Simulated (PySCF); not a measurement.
C₄H₁₀Si₂, SMILES C=C[SiH2]/C=C/[SiH3].

Geometry optimised at B3LYP-D3(BJ)/def2-SVP. The structure was generated by enumeration; whether it is a known compound was not checked. Other conformers were not sampled.

Two levels are set side by side: PBE/def2-TZVP (PySCF) and r2SCAN/def2-TZVP (PySCF). Same geometry, gas phase. Differences are taken from unrounded values.

```tsv
quantity	r2SCAN	PBE	PBE minus r2SCAN
orbital gap (eV)	5.03	4.66	-0.37
highest occupied level (eV)	-6.92	-6.71	0.22
lowest empty level (eV)	-1.89	-2.04	-0.16
dipole moment (D)	0.80	0.78	-0.02
mean polarisability (bohr³)	108.2	111.0	2.8
```

Rough cost on one machine, each run with all the roots and properties that it gave: r2SCAN against PBE about 4 times.
